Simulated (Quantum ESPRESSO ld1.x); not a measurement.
Results of a calculation; reference values are marked as such.
All-electron atom: Am89+ in [He] 2s2 2p2. Level of theory: scalar-relativistic Kohn-Sham, LDA (Slater exchange, VWN5 correlation), spin-polarised, spherical densities, point nucleus; open shells are filled with parallel spins first (ld1.x of Quantum ESPRESSO 7.5).

Unscreened Slater integrals over Kohn-Sham orbitals (hartree). They are taken over the spin-up orbitals. Empty in this configuration: 3p, 3s.

integral     value
F0(3p,3p)   7.0662
F2(3p,3p)   3.4919
F0(3p,3s)   7.0671
G1(3p,3s)   4.5637
F0(3p,2p)   9.3329
F2(3p,2p)   2.4954
G0(3p,2p)   1.0088
G2(3p,2p)   1.1293
F0(3p,2s)   9.1510
G1(3p,2s)  0.80773
F0(3s,3s)   7.0884
F0(3s,2p)   9.2207
G1(3s,2p)   1.0137
F0(3s,2s)   9.1197
G0(3s,2s)  0.83025
F0(2p,2p)   18.442
F2(2p,2p)   8.6832
F0(2p,2s)   17.579
G1(2p,2s)   10.222
F0(2s,2s)   17.091

Derived for the open shells (J is the average intra-shell exchange parameter used in DFT+U). 2p: J = F2/5 = 1.737 hartree.

Timing: the calculation behind this took 0.82 s (wall time) on one thread (processor not recorded).
